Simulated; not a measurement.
Neutral osmium, 76 electrons, occupied as [Xe] 4f14 5d6 6s2. All-electron calculation, scalar-relativistic Kohn-Sham, r2SCAN, spin-polarised, spherical densities, finite nucleus; open shells are filled with parallel spins first (spin-orbit coupling, left out, can overturn this in heavy ions); meta-GGA in the generalised Kohn-Sham scheme; Fermi nuclear charge, rms radius 5.4126 fm. Program: a radial shooting solver on a logarithmic mesh with Libxc functionals.

Local quantities along the radius. ELF = 1/(1 + alpha^2) is the electron localisation function; alpha = (tau - tau_W)/tau_unif compares the Pauli kinetic energy density with that of the uniform gas (summed over spins). tau is taken from the large components.

```
   r/bohr * ELF (the largest magnitude, 1, reaches the edge; | marks zero)
0.0007707 |                                                      *
 0.001053 |                                                      *
 0.001427 |                                                      *
 0.001934 |                                                      *
 0.002642 |                                                      *
 0.003581 |                                                      *
 0.004853 |                                                      *
  0.00663 |                                                      *
 0.008985 |                                                     *
  0.01218 |                                                 *
  0.01664 |                                   *
  0.02255 |                   *
  0.03056 |                    *
  0.04174 |                                   *
  0.05657 |                                        *
  0.07667 |                           *
   0.1047 |                   *
    0.142 |                                   *
   0.1924 |                                    *
   0.2628 |              *
   0.3562 |                               *
   0.4866 |                                     *
   0.6595 |                      *
   0.8939 |                     *
    1.221 |                                 *
    1.655 |                         *
    2.243 |                   *
    3.064 |                      *
    4.153 |                     *
    5.628 |           *
    7.689 | *
    10.42 *
```

On this mesh the ELF has minima near r = 0.026, 0.10, 0.26, 0.77, 2.2 bohr, which separate the shells, and maxima near 0.057 (0.74), 0.17 (0.72), 0.41 (0.70), 1.2 (0.61), 3.6 (0.43).

Run time: the calculation behind this took 0.25 s of wall time on one thread (processor not recorded).
